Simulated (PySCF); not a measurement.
An unknown is described by computed data only.

Formula: C6H12O.

* 1H NMR: chemical shifts (computed TMS as zero) by class: 3.07 (1 H), 1.98 (2 H), 1.62 (2 H), 1.46 (1 H), 1.20 (2 H), 0.93 (1 H), 0.61 (2 H), -0.62 (1 H) ppm [GIAO PBE0/pcSseg-1]
* NMR, other nuclei: isotropic shieldings of nuclei other than C and H, by class: 259 (1 O) ppm [GIAO PBE0/pcSseg-1]
* Rotational structure: rotational constants A, B, C: 4.313, 2.232, 1.620 GHz [PBE0-D3(BJ)/def2-SVP]
* Dipole: 1.73 D [PBE0/pcSseg-1]
* Couplings: largest of the computed one-bond spin–spin couplings (means over like bonds): 13C–1H +144.6, 13C–1H +137.3 (×2), 13C–1H +135.1 (×2), 13C–1H +134.2, 13C–1H +128.8, 13C–1H +128.8 (×2), 13C–1H +126.1 (×2), 17O–1H -70.0 Hz [B3LYP/pcJ-1, spin–dipole term left out]
* 13C NMR: chemical shifts (computed TMS as zero) by class: 71.3 (1 C), 40.3 (2 C), 28.0 (1 C), 27.6 (2 C) ppm [GIAO PBE0/pcSseg-1]

Electronic properties: PySCF, gas phase, density fitting. Levels stand in brackets. Geometry: PBE0-D3(BJ)/def2-SVP, one conformer, isolated molecule. Each NMR value is the plain mean over a class of atoms that symmetry, rotation or inversion makes alike.

**Question.** Propose a structure and show how it fits.

**Answer.** Numbering: `[OH:1][CH:2]1[CH2:3][CH2:4][CH2:5][CH2:6][CH2:7]1`. Its formula, C6H12O, gives 1 degree of unsaturation: 1 ring and 0 π bonds in the structure found. 6 carbons fall into 4 classes; from least to most shielded: carbinol carbon (C–OH) [C2] (71.3 ppm), ring CH2 carbon [C3/C7] (40.3 ppm, 2 C), ring CH2 carbon [C5] (28.0 ppm), ring CH2 carbon [C4/C6] (27.6 ppm, 2 C). Hydrogen classes from least to most shielded: 1 H on a carbinol carbon (C–OH), C2 (3.07 ppm), 2 H on 2 ring CH2 carbons, C3/C7 (1.98 ppm), 2 H on 2 ring CH2 carbons, C4/C6 (1.62 ppm), 1 H on a ring CH2 carbon, C5 (1.46 ppm), 2 H on 2 ring CH2 carbons, C4/C6 (1.20 ppm), 1 H on a ring CH2 carbon, C5 (0.93 ppm), 2 H on 2 ring CH2 carbons, C3/C7 (0.61 ppm), 1 H on an alcohol oxygen, O1 (-0.62 ppm). The other shieldings belong to: 259 ppm, alcohol oxygen [O1]. The couplings run between: +144.6 Hz, carbinol carbon (C–OH) [C2] and its hydrogen; +137.3 Hz, ring CH2 carbon [C3] and its hydrogen (with 1 like pair); +135.1 Hz, ring CH2 carbon [C4] and its hydrogen (with 1 like pair); +134.2 Hz, ring CH2 carbon [C5] and its hydrogen; +128.8 Hz, ring CH2 carbon [C5] and its hydrogen; +128.8 Hz, ring CH2 carbon [C4] and its hydrogen (with 1 like pair); +126.1 Hz, ring CH2 carbon [C3] and its hydrogen (with 1 like pair); -70.0 Hz, alcohol oxygen [O1] and its hydrogen. The optimised geometry has point group Cs and is an asymmetric top. Structure: `OC1CCCCC1`. Computed isomers that give other values at the same levels: `OCC1CCCC1` (13C chemical shifts (computed TMS as zero) by class: 70.5 (1 C), 45.0 (1 C), 33.3 (2 C), 25.3 (2 C) ppm); `C=COCCCC` (13C chemical shifts (computed TMS as zero) by class: 159.1 (1 C), 87.0 (1 C), 67.8 (1 C), 34.2 (1 C), 21.4 (1 C), 16.3 (1 C) ppm). The assignments are read from this structure; whether some other isomer fits the data as well wasn't checked.

Wall times with 19 atoms in the input: PBE0/pcSseg-1 NMR shielding (3 runs), 18 to 23 s each; B3LYP/pcJ-1 indirect spin-spin coupling, 50 s; PBE0-D3(BJ)/def2-SVP geometry optimisation, 95 s. They ran on one thread (processor not recorded). Each time covers all that its run computed.
